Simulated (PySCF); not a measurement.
## What settings do to a single point of BiCl3

The sound run of BiCl3 (singlet) uses PySCF 2.14.0, RKS PBE, Bi def2-SVP with ECP60, Cl def2-SVP; non-relativistic Hamiltonian with scalar-relativistic core potentials where named; density fitting; no spin-orbit coupling, grid (50, 194), threshold 1e-8 Eh and 55 cycles, at the relaxed geometry:

```xyz
4

Bi    0.0000    0.0000    0.5084
Cl    2.2057    0.0000   -0.6387
Cl   -1.1028    1.9102   -0.6387
Cl   -1.1029   -1.9102   -0.6387
```

There Bi1 has a Mulliken charge of 0.83 e and the dipole about the centre of mass is 3.73 D. Each run below changes one thing and starts from free metal ions and neutral atoms unless it says otherwise; with 55 cycles, smearing, a level shift and second-order steps follow where DIIS fails, and their cycles count. Energy shifts count from the sound run.

```tsv
change	outcome	cycles	energy shift (eV)	largest force component (eV/Å)	charge on Bi1 (e)	dipole about the centre of mass (D)
threshold 0.001	converged	6	0.0008	0.01	0.85	3.84
```

(1) One further run converged with energy shift (eV) 7.82, largest force component (eV/Å) 0.26, charge on Bi1 (e) 0.87, dipole about the centre of mass (D) 3.70. Which change was it?
A. grid (15, 26)
B. all coordinates × 1.12
C. Cl4 put 0.5 Å from Bi1, limit 60 cycles

(2) And the other changes listed?

Unsound on purpose, so not properties of the compound: grid (15, 26); Cl4 put 0.5 Å from Bi1, limit 60 cycles.

Forces carry noise of the integration grid, about 0.01 to 0.03 eV/Å.

## Answers

(1) A.

(2) 
```json
{"change": "all coordinates × 1.12", "outcome": "converged", "cycles": "10", "energy shift (eV)": "1.17", "largest force component (eV/Å)": "3.13", "charge on Bi1 (e)": "0.82", "dipole about the centre of mass (D)": "4.80"}
{"change": "Cl4 put 0.5 Å from Bi1, limit 60 cycles", "outcome": "converged", "cycles": "11", "energy shift (eV)": "2294.25", "largest force component (eV/Å)": "10143.74", "charge on Bi1 (e)": "-0.22", "dipole about the centre of mass (D)": "5.87"}
```

Run times: 6 timed runs behind this (inputs of 4 atoms) took 1.9 to 9.2 s of wall time each (median 3 s), on 2 threads of Arm Neoverse V1. The hosts were shared, so the times are rough.
